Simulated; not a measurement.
A set of 12 reactions (redistribution), with CCSD(T)/CBS values in kJ/mol:

| reaction | ΔE |
| --- | --- |
| `C=CB1C[SiH2]1` + `CO[SiH2]N` → `COB1C[SiH2]1` + `C=C[SiH2]N` | 1.1 |
| `CO[SiH2]C` + `OB(F)[NH][GeH3]` → `CO[SiH2]B(O)F` + `C[NH][GeH3]` | 217.7 |
| `[OH][Al]([OH])[F]` + `C[O][Mg][Br]` → `[OH][Al]([F])[Br]` + `C[O][Mg][OH]` | 66.7 |
| `B[SiH](C)BF` + `CC[SiH2]S` → `FB[SiH2]S` + `B[SiH](C)CC` | 12.9 |
| `BO[SiH2]C#C` + `[GeH3][SeH]` → `BO[SiH2][GeH3]` + `C#C[SeH]` | 127.3 |
| `F[SiH2][CH2][GeH3]` + `BOC(F)Cl` → `F[SiH2]C(F)Cl` + `BO[CH2][GeH3]` | 86.6 |
| `O=CO[SiH2]CO` + `FBBCl` → `O=CO[SiH2]F` + `OCBBCl` | -29.4 |
| `[CH3][In]([Cl])[I]` + `CCO[SiH2]Cl` → `CC[O][In]([CH3])[Cl]` + `Cl[SiH2]I` | 136.7 |
| `C=[N][AlH][SiH3]` + `B[SiH2]F` → `[BH2][AlH][SiH3]` + `C=N[SiH2]F` | 33.2 |
| `CB(O)Br` + `[NH2][Ti]([OH])([Cl])[Cl]` → `CB(Cl)Br` + `[NH2][Ti]([OH])([OH])[Cl]` | 88.5 |
| `C[O][Al]([F])[F]` + `O[SiH]([SiH3])P` → `C[O][Al]([OH])[F]` + `F[SiH]([SiH3])P` | 5.7 |
| `B[SiH2]CF` + `[CH3][GaH][NH2]` → `N[SiH2]CF` + `[BH2][GaH][CH3]` | 0.6 |

Computed with an electronic-structure code on PBE0-D4/def2-TZVP structures; ΔE is electronic, products minus reactants. CCSD(T)/CBS is the MP2 limit (def2-TZVPP, def2-QZVPP) plus CCSD(T) − MP2 in def2-TZVPP, frozen cores. This one scheme is used for every species. DFT in def2-TZVPP. B3LYP here is the variant with VWN-RPA as its local correlation; programs differ in this. Elements past krypton have def2 core potentials. For Br, Ga, Ge, I, In, Mg, Se, Ti outer-core shells are correlated without core-valence functions, which leaves a few kJ/mol of doubt a bond. Scalar relativity is left out up to krypton. Each species was taken in one conformer, which may not be the lowest. Close contacts that the SMILES don't draw, and that count in the energies: B···O 1.69 Å in `OCBBCl`.

Question: Give the mean, mean absolute and largest difference (level minus CCSD(T)/CBS, kJ/mol) for: r2SCAN-D4, ωB97M-V, PBE, r2SCAN, PBE0, B3LYP, HF/def2-TZVPP, MP2/def2-TZVPP, SCS-MP2/def2-TZVPP, CCSD/def2-TZVPP, CCSD(T)/def2-TZVPP, HF/def2-QZVPP, MP2/def2-QZVPP, HF/CBS(def2). (Estimate.)

Answer: The calculation gave: 
| level | mean | mean absolute | largest |
| --- | --- | --- | --- |
| r2SCAN-D4 | 0.1 | 3.0 | -6.2 |
| ωB97M-V | 0.0 | 2.3 | -6.2 |
| PBE | -4.9 | 6.8 | -19.8 |
| r2SCAN | 0.1 | 3.1 | -6.4 |
| PBE0 | -1.0 | 3.5 | -9.3 |
| B3LYP | 0.6 | 5.2 | 10.3 |
| HF/def2-TZVPP | 10.1 | 13.4 | 38.4 |
| MP2/def2-TZVPP | 2.0 | 3.5 | -8.2 |
| SCS-MP2/def2-TZVPP | 1.5 | 2.2 | 5.4 |
| CCSD/def2-TZVPP | 1.2 | 2.6 | 8.1 |
| CCSD(T)/def2-TZVPP | 0.4 | 1.4 | 4.3 |
| HF/def2-QZVPP | 10.2 | 13.3 | 38.3 |
| MP2/def2-QZVPP | 1.8 | 3.5 | 8.4 |
| HF/CBS(def2) | 10.3 | 13.3 | 38.3 |

The largest T1 diagnostic in the set is 0.024, for `[NH2][Ti]([OH])([Cl])[Cl]` (customary mark 0.02).

CCSD(T)/CBS is a level of theory with its own doubt, and the functionals carry their triple-zeta basis error, so these figures describe this set and don't rank the functionals.

Wall-clock times of runs on species here (5 to 16 atoms): PBE0-D4/def2-TZVPP single point (48 runs), 0.7 to 6.5 s each on 2 to 4 threads, plus one NVIDIA H100 GPU for one of the runs; B97M-V/def2-TZVPP single point (35 runs), 2.2 to 21 s each on 2 to 4 threads; wB97M-V/def2-TZVPP single point (48 runs), 2.5 to 27 s each on 2 to 4 threads, plus one NVIDIA H100 GPU for one of the runs; MP2/def2-QZVPP single point (42 runs), 3.5 to 51 s each on 2 to 4 threads, plus one NVIDIA H100 GPU for 2 of the runs; PBE0-D4/def2-TZVP relaxation (48 runs), 6.5 s to 3.9 min each on 2 to 4 threads, plus one NVIDIA H100 GPU for 3 of the runs; PBE0-D4/def2-TZVP vibrational analysis (35 runs), 21 s to 5.3 min each on 2 to 4 threads, plus one NVIDIA H100 GPU for one of the runs. They ran on various AMD EPYC, Arm Neoverse and Intel Xeon processors (where recorded). Some hosts and some GPUs were shared with other jobs. The program was a development build.
